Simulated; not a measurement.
The numbers below are computed, except where a source is named.
All-electron atom: Ac+ in [Rn] 7s2. Code: a radial shooting solver on a logarithmic mesh with Libxc functionals. Model: Dirac Kohn-Sham, Slater X-alpha with alpha = 0.803, spin-unpolarised, spherical densities, point nucleus.

Normalised radial functions P(r) = r R(r) (large component), r in bohr:

```
   r/bohr * 6p3/2 (the largest magnitude, 0.839, reaches the edge; | marks zero)
 0.001245                             *
 0.001715                             *
 0.002343                             *
 0.003227                             *
 0.004408                             *
 0.006071                             |*
 0.008294                             |*
  0.01142                             | *
  0.01573                             |  *
  0.02149                             |   *
  0.02959                             |    *
  0.04043                             |   *
  0.05567                             | *
  0.07667                           * |
   0.1047                       *     |
   0.1442                        *    |
   0.1971                             | *
   0.2714                             |        *
   0.3737                             |    *
   0.5105                     *       |
   0.7031               *             |
   0.9605                            *|
    1.323                             |                  *
    1.807                             |                          *
    2.489                             |                   *
    3.427                             |       *
    4.682                             | *
    6.448                             *
    8.809                             *
    12.13                             *
```

6p3/2: eigenvalue -25.990 eV, 4 radial nodes at r = 0.0648, 0.182, 0.422, 0.973 bohr, <r> = 2.00 bohr, 90 % of the charge inside 2.88 bohr.

Time and hardware: the calculation behind this took 0.24 s of wall time on one thread (processor not recorded).
